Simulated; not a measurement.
The structure below was handed to an optimiser as a first guess. ReO2Cl3, start shape: pentagonal planar.

```xyz
6

Re     0.1224     0.0889     0.0000
O      2.0217     0.0889     0.0000
O      0.7093     1.8953     0.0000
Cl    -1.8681     1.5351     0.0000
Cl    -1.8681    -1.3573     0.0000
Cl     0.8827    -2.2511     0.0000
```
Charge 0, spin multiplicity 1.

Question: What does the optimisation end at, by PBE0-D3(BJ)/def2-TZVP with def2 ECPs, restricted?

Answer: After 9 energy evaluations the energy has fallen by 67.8 kcal/mol and it rearranges, and the centre stays planar, a distorted pentagon with all six atoms in one plane, with a short O···O contact of 1.41 Å. Against the intended bonding: Newly counted as bonds: O2–O3 (2.23 → 1.41 Å). The end point (C2v): first-order saddle, 96i cm⁻¹. The lowest imaginary mode moves mainly O2, O3, Cl5, Cl4, Cl6. The symmetry of the start probably held the run here.
Followed downhill from there, the structure relaxes by a further 23.9 kcal/mol and now the bonds are those of the previous point, in a shape that is five-coordinate with largest angles of 128° and 128°, with a short O···O contact of 1.43 Å (now against before: Cl–Re 2.19/2.25 against 2.25/2.28 Å; sorted bond angles differing by up to 59°; Cl–Re–O–O torsions 44/107/147° against 0/180°). The end point (Cs): minimum.

Final distances Re1–O2 1.871 Å, Re1–O3 1.871 Å, Re1–Cl4 2.247 Å, Re1–Cl5 2.187 Å, Re1–Cl6 2.247 Å; angles at Re1 45, 92, 92, 99, 102, 102, 125, 125, 128, 128°.

Another start of this set ends 80.4 kcal/mol lower at this level (distorted trigonal bipyramidal, trans Cl/Cl; C2v). Spin–orbit coupling is left out, which matters for heavy atoms. Bonds are judged by distance (1.2 times the sum of covalent radii, 1.32 for bridging hydrogen, 1.5 where pieces are held stiffly; atoms across a flat four-ring of two O, N, S or halogen bridges, and doubly bridged s-block atoms, are not joined).
